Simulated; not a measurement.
Valence configurations of neutral roentgenium (all share [Rn]). All-electron calculation, Dirac Kohn-Sham, LDA (Slater exchange, Perdew-Wang correlation), spin-unpolarised, spherical densities, point nucleus; open shells fill j = l - 1/2 first. Program: a radial shooting solver on a logarithmic mesh with Libxc functionals. Energies are relative to 5f14 6d10 7s1; eigenvalues in eV.

| valence | E (eV) | e(5f5/2) | e(5f7/2) | e(6d3/2) | e(6d5/2) | e(7p1/2) |
|---|---|---|---|---|---|---|
| 5f14 6d10 7s1 | 0.000 | -65.539 | -59.709 | -8.399 | -5.656 | - |
| 5f13 6d10 7s2 | 54.363 | -73.355 | -67.377 | -10.387 | -7.284 | - |
| 5f13 6d10 7s1 7p1 | 61.084 | -74.691 | -68.713 | -11.594 | -8.442 | -3.588 |
| 5f14 6d9.5 7s1 7p0.5 | 1.646 | -66.886 | -61.055 | -9.438 | -6.620 | -3.090 |
| 5f14 6d9.5 7s1.5 | -1.545 | -66.217 | -60.387 | -8.835 | -6.043 | - |
| 5f14 6d10 7p1 | 6.328 | -66.835 | -61.005 | -9.571 | -6.777 | -3.318 |
| 5f12 6d10 7s1 7p2 | 130.36 | -84.156 | -78.028 | -14.962 | -11.403 | -4.544 |
| 5f14 6d9 7s1 7p1 | 3.533 | -68.242 | -62.410 | -10.466 | -7.572 | -3.548 |
| 5f14 6d9 7s2 | -3.004 | -66.931 | -61.099 | -9.295 | -6.452 | - |
| 5f14 6d8.5 7s2 7p0.5 | -1.073 | -68.349 | -62.516 | -10.375 | -7.455 | -3.340 |

A standard periodic table (an extrapolation for this element) lists [Rn] 5f14 6d10 7s1 as the ground configuration; this level of theory puts 5f14 6d9 7s2 lower, by 3.004 eV. The energies are those of spherical spin-averaged densities, not of single terms.

Run times: 10 timed runs behind this took 0.3 to 0.35 s of wall time each (median 0.33 s), on one thread (processor not recorded).
